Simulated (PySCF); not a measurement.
S2 (SMILES S=S), triplet, at a GFN2-xTB geometry, atoms displaced at random by about 0.08 Å a coordinate.

Here is a job for PySCF.
```python
from pyscf import gto, scf

mol = gto.M(
    atom='''
S    -0.019028    0.013197   -0.983831
S    -0.032989   -0.005807    0.983647
''',
    basis='def2-svp',
    charge=0,
    spin=2,
    verbose=4,
)

mf = scf.UHF(mol)
mf.kernel()
g = mf.nuc_grad_method()
grad = g.kernel()
```

### Question
What does this run give for the <S^2>, number of basis functions, Mulliken (on the basis functions themselves) charges in atom order?

### Answer

```
Property                                                                       Value
------------------------------------------------------------------  ----------------
<S^2>                                                                          2.026
number of basis functions                                                         36
Mulliken (on the basis functions themselves) charges in atom order  S1 0.00, S2 0.00
```

These values belong to the state on which the SCF converged, which isn't shown to be the lowest.
